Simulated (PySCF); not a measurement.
A species of formula CH10OSi3 has this rotational fingerprint, computed with PBE0-D3(BJ)/def2-SVP geometry optimisation, gas phase (PySCF 2.14.0):

- Rotational constants: A = 2634, B = 1481, C = 1044 MHz
- Dipole components: |μa| = 0.41 D, |μb| = 0.47 D, |μc| = 0.79 D
- Inertial defect: -49.00 u·Å²
- κ: -0.45

Problem. Which candidate fits, each taken in the one conformer that was computed?
A. `[CH3:1][SiH2:2][Si@H:3]([OH:4])[SiH3:5]` with C1–Si2–Si3–O4 180°, Si2–Si3–O4–H -178°
B. `[CH3:1][Si@@H:2]([OH:3])[SiH2:4][SiH3:5]` with C1–Si2–O3–H -65°, C1–Si2–Si4–Si5 -99°
C. `[CH3:1][SiH2:2][SiH2:3][O:4][SiH3:5]` with C1–Si2–Si3–O4 -179°, Si2–Si3–O4–Si5 -50°
D. `[SiH3:1][CH2:2][SiH2:3][O:4][SiH3:5]` with Si1–C2–Si3–O4 176°, C2–Si3–O4–Si5 174°

Solution. A. It is C[SiH2][Si@H](O)[SiH3], an asymmetric top, point group C1. The candidates at the same level (rigid rotor, commonest isotopes):

```csv
SMILES,A (MHz),B (MHz),C (MHz),μa (D),μb (D),μc (D),Δ (u·Å²),point group,rotor
[SiH3]C[SiH2]O[SiH3],12776,729.7,710.8,0.17,0.44,0.08,-21.14,near Cs,–
C[Si@@H](O)[SiH2][SiH3],3338,1313,1145,2.10,0.45,0.34,-94.95,C1,asymmetric top
C[SiH2][SiH2]O[SiH3],5485,972.4,863.5,1.06,0.17,0.37,-26.59,C1,near-prolate asymmetric top
C[SiH2][Si@H](O)[SiH3],2634,1481,1044,0.41,0.47,0.79,-49.00,C1,asymmetric top
```

`[SiH3]C[SiH2]O[SiH3]` has A 385 % too high; `C[Si@@H](O)[SiH2][SiH3]` has A 27 % too high; `C[SiH2][SiH2]O[SiH3]` has A 108 % too high. No structure here is proved a minimum.

Time and hardware: 4 timed runs behind this (PBE0-D3(BJ)/def2-SVP geometry optimisation; inputs of 15 atoms) needed 62 s to 2.8 min of wall time each, on one thread of Arm Neoverse N1 or Arm Neoverse V2 (where recorded). Some hosts were shared with other jobs, which can slow a run.
